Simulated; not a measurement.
Gas-phase electronic energies from the program, PBE0-D4/def2-TZVP geometries. CCSD(T)/CBS adds triple-zeta CCSD(T) − MP2 to the extrapolated MP2 energy (def2 sets, frozen cores). This one scheme is used for every species. Functionals use def2-TZVPP. B3LYP here is the variant with VWN-RPA as its local correlation; programs differ in this. HSE06 is defined as in plane-wave codes. Each species was taken in one conformer, which may not be the lowest.

Reaction (formal exchange of groups at a C–B bond): `CB(Cl)O[SiH3]` + `O[SiH2][SiH3]` → `C[SiH](O)[SiH3]` + `[SiH3]OBCl`

`CB(Cl)O[SiH3]`:

```xyz
11

C    -1.219   -0.036    1.682
B    -0.577    0.201    0.283
Cl   -1.456    1.193   -0.920
O     0.615   -0.309   -0.069
Si    1.505   -0.210   -1.473
H    -2.194   -0.520    1.575
H    -0.588   -0.650    2.325
H    -1.411    0.919    2.180
H     2.735   -0.995   -1.222
H     0.743   -0.798   -2.600
H     1.848    1.203   -1.760
```

`O[SiH2][SiH3]`:

Cartesian coordinates in Å:
```
O -1.999 -0.247 0.485
Si -0.404 -0.203 0.921
Si 1.021 0.080 -0.924
H -2.354 0.515 0.025
H -0.138 0.896 1.896
H -0.141 -1.501 1.591
H 2.435 0.166 -0.467
H 0.684 1.342 -1.642
H 0.895 -1.049 -1.885
```

`C[SiH](O)[SiH3]`:

Z-matrix (Å, degrees):
```
C
Si 1 1.869
H 1 1.092 2 111.1
H 1 1.094 2 111.1 3 -120.6
H 1 1.094 2 110.3 3 120.0
O 2 1.657 1 112.1 3 59.1
Si 2 2.342 1 111.5 3 -59.2
H 2 1.496 1 107.9 3 -179.7
H 6 0.958 2 117.6 1 68.6
H 7 1.489 2 110.9 1 59.8
H 7 1.488 2 111.5 1 -178.9
H 7 1.490 2 109.3 1 -59.2
```

`[SiH3]OBCl`:

```xyz
8

Si    0.285    1.066    0.495
O    -0.170   -0.537    0.568
B    -0.399   -1.457   -0.373
Cl   -0.230   -1.054   -2.089
H    -0.739    1.843   -0.242
H     0.370    1.523    1.899
H     1.604    1.182   -0.169
H    -0.721   -2.567   -0.088
```

(1) Is it downhill or uphill in electronic energy at CCSD(T)/CBS, and by how much? (Estimate.)

(2) What do these levels give: LDA (SPW92), B3LYP-D4, HSE06-D4, ωB97M-V, SCS-MP2/def2-TZVPP, SCS-MP2/def2-QZVPP? (An estimate is asked.)

Largest T1 diagnostic among the species: 0.012.

Answers

(1) The calculation gave: Uphill: ΔE = +1.1 kcal/mol.

(2) Computed: LDA (SPW92) 2.6, B3LYP-D4 1.4, HSE06-D4 1.7, ωB97M-V 1.3, SCS-MP2/def2-TZVPP 1.0, SCS-MP2/def2-QZVPP 0.9 kcal/mol.

At CCSD(T), def2-SVP lies +1.7 kcal/mol from the extrapolated value and def2-TZVPP +0.1 kcal/mol. Leaving LDA and LC-ωPBE aside and taking each functional with its dispersion term where it has one, the values, not all of them listed here, spread over 1.5 kcal/mol, from BLYP-D4 to B97M-V. LDA lies +0.8 kcal/mol from PBE without D4.

Wall-clock times of runs on species here (8 to 12 atoms): BLYP-D4/def2-TZVPP single point (4 runs), 2.3 to 3.1 s each on 2 to 4 threads; HSE06-D4/def2-TZVPP single point (2 runs), 3.6 to 3.8 s each on 4 threads; LC-wPBE/def2-TZVPP single point, 6 s on 2 threads; CCSD(T)/def2-QZVPP single point, 11 s on one NVIDIA H100 GPU, with 2 threads; PBE0-D4/def2-TZVP relaxation (4 runs), 21 to 55 s each on 2 to 4 threads; PBE0-D4/def2-TZVP vibrational analysis (4 runs), 80 s to 3.2 min each on 2 to 4 threads. The processor was AMD EPYC 7R13 (where recorded). Some hosts and some GPUs were shared, and the program was a development build.
